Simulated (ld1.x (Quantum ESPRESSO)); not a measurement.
An all-electron radial function and its pseudo partner (polonium (Po))

Columns: radius, all-electron u(r) and pseudo u(r) of the 6p shell (level -5.82 eV) of polonium in the configuration [Xe] 4f14 5d10 6s2 6p4; LDA (PZ), scalar-relativistic, TM semilocal scheme, ld1.x (Quantum ESPRESSO) 7.5.

```json
{"r (bohr)": "0.115", "all-electron": "-0.1372", "pseudo": "0.0021"}
{"r (bohr)": "0.230", "all-electron": "0.1057", "pseudo": "0.0085"}
{"r (bohr)": "0.345", "all-electron": "0.1822", "pseudo": "0.0195"}
{"r (bohr)": "0.460", "all-electron": "-0.0123", "pseudo": "0.0353"}
{"r (bohr)": "0.575", "all-electron": "-0.2130", "pseudo": "0.0564"}
{"r (bohr)": "0.690", "all-electron": "-0.3078", "pseudo": "0.0834"}
{"r (bohr)": "0.805", "all-electron": "-0.2949", "pseudo": "0.1168"}
{"r (bohr)": "0.920", "all-electron": "-0.2084", "pseudo": "0.1572"}
{"r (bohr)": "1.035", "all-electron": "-0.0839", "pseudo": "0.2046"}
{"r (bohr)": "1.150", "all-electron": "0.0526", "pseudo": "0.2587"}
{"r (bohr)": "1.265", "all-electron": "0.1844", "pseudo": "0.3181"}
{"r (bohr)": "1.380", "all-electron": "0.3027", "pseudo": "0.3809"}
{"r (bohr)": "1.495", "all-electron": "0.4035", "pseudo": "0.4439"}
{"r (bohr)": "1.610", "all-electron": "0.4858", "pseudo": "0.5036"}
{"r (bohr)": "1.725", "all-electron": "0.5504", "pseudo": "0.5567"}
{"r (bohr)": "1.840", "all-electron": "0.5987", "pseudo": "0.6004"}
{"r (bohr)": "1.955", "all-electron": "0.6329", "pseudo": "0.6332"}
{"r (bohr)": "2.070", "all-electron": "0.6549", "pseudo": "0.6549"}
{"r (bohr)": "2.185", "all-electron": "0.6667", "pseudo": "0.6667"}
{"r (bohr)": "2.300", "all-electron": "0.6700", "pseudo": "0.6700"}
{"r (bohr)": "2.415", "all-electron": "0.6664", "pseudo": "0.6664"}
{"r (bohr)": "2.530", "all-electron": "0.6572", "pseudo": "0.6572"}
{"r (bohr)": "2.645", "all-electron": "0.6437", "pseudo": "0.6437"}
{"r (bohr)": "2.760", "all-electron": "0.6267", "pseudo": "0.6267"}
{"r (bohr)": "2.875", "all-electron": "0.6073", "pseudo": "0.6073"}
{"r (bohr)": "2.990", "all-electron": "0.5859", "pseudo": "0.5859"}
```

How many radial nodes do the two functions have?

The all-electron 6p function has n − l − 1 = 4 (the table is too coarse to show those close to the nucleus); the pseudo-wave has 0, since the states of the same l below it are removed with the core.

At about which radius was the pseudo-wave matched?

2.30 bohr. The columns agree to 0.0005 from 1.96 bohr on; several derivatives are matched, so the curves merge somewhat inside the radius.

Where does each function peak?

Outermost all-electron maximum near 2.30 bohr, pseudo maximum near 2.30 bohr (to the table’s step).

Is the pseudo-wave norm-conserving?

Yes: the TM semilocal scheme keeps the norm inside the radius equal to the all-electron one, which fixes the energy derivative of the logarithmic derivative at the level.

Timing: the run behind this took 2 s of wall time on one thread (processor not recorded).
